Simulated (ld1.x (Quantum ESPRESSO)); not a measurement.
# BP86 RRKJ dataset for Cs (Z = 55), scalar-relativistic all-electron reference.

```json
{
  "Element": "caesium (Cs)",
  "Generator": "ld1.x (Quantum ESPRESSO) 7.5",
  "Type": "norm-conserving RRKJ (Kleinman–Bylander form)",
  "Functional": "BP86",
  "Relativity": "scalar-relativistic",
  "Frozen core": "[Kr] 4d10",
  "Valence charge": "9",
  "Reference configuration": "5s2 5p6 5d0 6s1 6p0",
  "Partial waves": "5s (bound): rc 2.70 bohr; 5d (bound, empty): rc 4.20 bohr; 5p (bound): rc 1.85 bohr",
  "Local potential": "the p channel",
  "Core correction": "none",
  "rho0": "0.005"
}
```

Occupied shells without a wave of their own: 6s. They enter only through the test configuration that unscreens the potential.

All-electron outer shells of the reference configuration (BP86, scalar-relativistic, ld1.x):

| shell | level (eV) | outermost node (bohr) | outermost maximum (bohr) |
| --- | --- | --- | --- |
| 4p | -160.89 | 0.35 | 0.67 |
| 4d | -74.34 | 0.33 | 0.72 |
| 5s | -26.85 | 0.82 | 1.54 |
| 5p | -13.61 | 0.89 | 1.79 |
| 6s | -2.23 | 2.11 | 4.74 |
| 6p | -0.82 | 2.61 | 6.64 |
| 5d | -0.49 | 1.06 | 3.46 |

Calculated quality:

```json
{
  "Cutoffs needed": "25 Ry and 50 Ry (the cutoffs (Ry, on a coarse ladder) from which the occupation-weighted sum of valence levels, in a spherical-Bessel basis at the reference potential, stays within 10 and 1 mRy of its value at 400 Ry)",
  "Ghost test": "no extra level below or beside the all-electron valence levels (s, d, p, f tested) (spherical-Bessel basis up to 400 Ry, 20 bohr box)",
  "Configuration tests": "1 of 7 tests not solved or not reliable; not counted: 5s2 5p6 5d0 6s0 6p1 (an occupied level unbound or not found, printed error -1.2 eV)"
}
```

Generation and tests took about 4.8 s on one core of a shared server CPU.
